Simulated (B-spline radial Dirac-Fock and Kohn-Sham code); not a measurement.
# The K-LL Auger spectrum of Cm⁵⁷⁺

System: curium as Cm⁵⁷⁺, [Kr] 4d3.

Input file task.json (cfg lists n, l and occupation; rrms is the nuclear radius in fm):

```json
{"items": [{
  "Z": 96,
  "q": 57,
  "cfg": [[1, 0, 2], [2, 0, 2], [2, 1, 6], [3, 0, 2], [3, 1, 6], [3, 2, 10], [4, 0, 2], [4, 1, 6], [4, 2, 3]],
  "A": 247,
  "rrms": 5.8153,
  "do": ["binding", "quiet", "double"]
}]}
```

Command: `python xray_run.py task.json out`

These are calculated numbers from an atomic code on a B-spline grid; the model is Dirac-Fock energy differences between relaxed states, corrected for Breit and QED terms. The two-hole levels come from diagonalising the Coulomb interaction among the jj configurations; intensities are independent-particle Coulomb rates. Kinetic energies are from the vacuum level. No correlation. Open outer shells are spectators and are not coupled to the holes. The rates lack the Breit term, which in heavy atoms raises K-L1L1 and K-L1L2. Labels follow the leading weight; the literature often keeps the label of the LS limit.

```
kinetic energy (eV)  J  leading jj holes (weight)  leading LS term (weight)  intensity (%)
            75529.0  0                L1L1 (1.00)                ¹S0 (1.00)           16.8
            76402.8  1                L1L2 (1.00)                ³P1 (0.65)           24.4
            76460.0  0                L1L2 (1.00)                ³P0 (1.00)            4.6
            77167.7  0                L2L2 (1.00)                ³P0 (0.66)            2.3
            81080.3  1                L1L3 (1.00)                ¹P1 (0.65)           10.2
            81196.5  2                L1L3 (1.00)                ³P2 (1.00)            3.2
            81946.2  2                L2L3 (1.00)                ¹D2 (0.67)           29.4
            81979.6  1                L2L3 (1.00)                ³P1 (1.00)            0.2
            86621.0  0                L3L3 (1.00)                ¹S0 (0.66)            0.8
            86690.3  2                L3L3 (1.00)                ³P2 (0.67)            8.0
```

The strongest line, by its leading LS label ¹D2, lies at 81946.2 eV. The mean weight of the leading component is 1.00 in jj and 0.80 in LS coupling, so jj labels describe these levels better.
